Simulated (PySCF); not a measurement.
Species: `C[Si](C)(C)[CH2][Ti]([Cl])([Cl])[CH2][Si](C)(C)C` (Ti(CH2SiMe3)2Cl2). The columns A, B, C and D hold Mulliken, IAO, Hirshfeld and ESP-fitted charges (e) of one PBE0/pcSseg-1 (pcSseg-2 on Ti) density (PySCF), in a shuffled order. Coordinates in Å (PBE0-D3(BJ)/def2-SVP); the density's dipole moment is (1.40, 1.08, 1.27) D.

```tsv
atom	x	y	z	A	B	C	D
Ti1	-0.048	-0.586	-0.009	+0.873	+0.746	+1.270	+0.498
C2	-0.338	0.009	1.883	-0.858	-0.892	-0.850	-0.295
Si3	-2.151	0.193	2.416	+0.952	+1.077	+1.093	+0.402
C4	-3.218	-1.101	1.560	-0.638	-0.672	-0.721	-0.217
C5	-2.254	-0.056	4.280	-0.615	-0.825	-0.714	-0.215
C6	-2.734	1.919	1.962	-0.616	-0.686	-0.719	-0.217
H7	0.172	-0.783	2.466	+0.197	+0.224	+0.162	+0.046
H8	0.212	0.958	2.020	+0.193	+0.224	+0.160	+0.047
H9	-3.256	-0.934	0.472	+0.161	+0.124	+0.151	+0.031
H10	-4.250	-1.053	1.941	+0.144	+0.153	+0.151	+0.043
H11	-2.836	-2.120	1.732	+0.155	+0.151	+0.153	+0.035
H12	-1.924	-1.068	4.562	+0.139	+0.181	+0.149	+0.040
H13	-1.620	0.669	4.813	+0.137	+0.177	+0.149	+0.039
H14	-3.290	0.072	4.634	+0.139	+0.184	+0.149	+0.040
H15	-2.160	2.688	2.504	+0.137	+0.144	+0.147	+0.039
H16	-2.618	2.100	0.883	+0.159	+0.151	+0.156	+0.028
H17	-3.797	2.052	2.219	+0.139	+0.148	+0.150	+0.041
C18	1.846	-0.118	-0.469	-0.856	-0.858	-0.849	-0.295
Si19	2.247	-0.067	-2.323	+0.950	+1.069	+1.093	+0.401
C20	1.835	1.642	-2.985	-0.615	-0.680	-0.718	-0.217
C21	4.085	-0.415	-2.546	-0.615	-0.828	-0.714	-0.215
C22	1.257	-1.378	-3.242	-0.637	-0.667	-0.721	-0.217
H23	2.074	0.849	0.015	+0.193	+0.217	+0.160	+0.048
H24	2.420	-0.919	0.038	+0.197	+0.214	+0.162	+0.046
H25	0.777	1.889	-2.808	+0.159	+0.149	+0.155	+0.028
H26	2.021	1.691	-4.070	+0.139	+0.146	+0.150	+0.041
H27	2.455	2.415	-2.503	+0.137	+0.143	+0.147	+0.039
H28	4.698	0.318	-1.999	+0.137	+0.177	+0.149	+0.039
H29	4.344	-1.419	-2.175	+0.138	+0.182	+0.148	+0.040
H30	4.364	-0.365	-3.611	+0.139	+0.185	+0.149	+0.040
H31	1.409	-2.380	-2.810	+0.155	+0.149	+0.153	+0.035
H32	0.177	-1.160	-3.215	+0.161	+0.122	+0.151	+0.031
H33	1.563	-1.413	-4.300	+0.144	+0.152	+0.151	+0.042
Cl34	-1.348	0.651	-1.291	-0.353	-0.231	-0.395	-0.116
Cl35	-0.258	-2.777	-0.096	-0.369	-0.254	-0.405	-0.157
```

Which column most likely holds the ESP-fitted charges?

B. Σ q r misses the density's dipole by 0.05 D (B), 0.19 D (C), 0.85 D (A), 1.36 D (D). Charges fitted to the outside potential are the only set here that is tied to the molecule's multipoles.

And the Hirshfeld charges?

D. The mean sizes are 0.124 e (D), 0.353 e (A), 0.377 e (B), 0.389 e (C), and Hirshfeld charges are commonly the smallest of these schemes.

As computed, A = Mulliken, B = ESP-fitted, C = IAO, D = Hirshfeld. Hydrogens on carbon: Mulliken +0.14 to +0.20, ESP-fitted +0.12 to +0.22, IAO +0.15 to +0.16, Hirshfeld +0.03 to +0.05 e.

The Hirshfeld scheme divides the density at each point in proportion to the densities of the neutral, spherically averaged free atoms. The ESP scheme fits charges at the nuclei, held to the total charge, to the electrostatic potential on points at 1.4 to 2.0 times the van der Waals radii.

Geometry: PBE0-D3(BJ)/def2-SVP; no solvent, vibrations or thermal averaging.

Time and hardware: the PBE0/pcSseg-1 Ti:pcSseg-2 NMR shielding run behind this (35 atoms in its input) needed 2.3 min on 2 threads of AMD EPYC 9R45, with a peak memory of 3.5 GiB. The host was shared with other jobs.
